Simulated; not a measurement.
Bonds to the group Y in adamantane-like cage (HSi)3(YSi)O6. Gas-phase values, no solvent. Each species was relaxed from one start; no search for lower structures was made at this level. Strings in code marks are SMILES.

Level of theory: the program with CAM-B3LYP-D3(BJ)/def2-SVP // B3LYP-D3(BJ)/def2-SVP. All candidates: neutral, multiplicity 1.

```
Property          Value
-------------  --------
HOMO           -8.13 eV
HOMO–LUMO gap   9.04 eV
LUMO            0.91 eV
```

Problem. Say which member has these values.
(A) adamantane-like cage (HSi)3(cyclopentylSi)O6
(B) adamantane-like cage (HSi)3(allylSi)O6
(C) adamantane-like cage (HSi)3(benzylSi)O6
(D) adamantane-like cage (HSi)3(trifluoromethylSi)O6

Solution. C, adamantane-like cage (HSi)3(benzylSi)O6. The others give adamantane-like cage (HSi)3(trifluoromethylSi)O6: -11.09 eV, 12.71 eV, 1.62 eV; adamantane-like cage (HSi)3(allylSi)O6: -8.72 eV, 10.08 eV, 1.36 eV; adamantane-like cage (HSi)3(cyclopentylSi)O6: -10.16 eV, 12.34 eV, 2.18 eV
